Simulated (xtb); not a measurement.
A geometry relaxed with GFN2-xTB (xtb), charge 0, multiplicity 3:

```xyz
3

F      1.3045    -0.2619     0.0000
Si    -0.0985     0.5921     0.0000
H     -1.2059    -0.3302     0.0000
```

Task: Write the SMILES and the bond lengths and angles.

Result: `F[SiH]`
Bond lengths (Å): F1–Si2 1.642, Si2–H3 1.441. Angles (°): F1–Si2–H3 108.9.
